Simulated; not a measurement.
Results of a calculation; reference values are marked as such.
Correlation energies from several functionals, in hartree. Species: Np33+ [Kr] 4d10 4f14; Ag [Kr] 4d10 5s1; Mo [Kr] 4d5 5s1; O4+ [He] 2s2; Ru16+ [Ar] 3d10. Level of theory: non-relativistic Kohn-Sham, exchange-only B88, spin-polarised, spherical densities, point nucleus (a radial shooting solver on a logarithmic mesh with Libxc functionals). Every spin shell is full or empty, so the densities are truly spherical. Functionals are evaluated on that one density, not self-consistently.

functional    Np33+       Ag       Mo        O4+    Ru16+
PW92        -7.3754  -4.4387  -3.8119   -0.30769  -3.0672
VWN5        -7.4017  -4.4584  -3.8295   -0.30911  -3.0805
PZ          -7.3963  -4.4362  -3.8048   -0.30713  -3.0697
Wigner      -3.3328  -2.4899  -2.0708   -0.20649  -1.5416
Chachiyo    -7.3232  -4.3785  -3.7562   -0.30176  -3.0358
LYP         -3.4893  -2.3632  -1.9973   -0.12389  -1.4937
P86         -4.7587  -2.7989  -2.3594   -0.12115  -1.8272
AM05        -6.9717  -4.1302  -3.5395   -0.26997  -2.8465
OP (B88)    -3.4982  -2.2924  -1.9275   -0.13397  -1.4915
revTPSS     -4.1070  -2.5015  -2.1017   -0.10725  -1.5663
SCAN        -4.0716  -2.4741  -2.0843   -0.10279  -1.5237
B95         -5.4015  -2.9925  -2.5012   -0.13213  -1.9989
Tao-Mo      -4.0050  -2.3833  -1.9947  -0.079197  -1.4884

Cost: 5 timed runs behind this needed 0.09 to 0.26 s of wall time each (median 0.22 s), on one thread (processor not recorded).
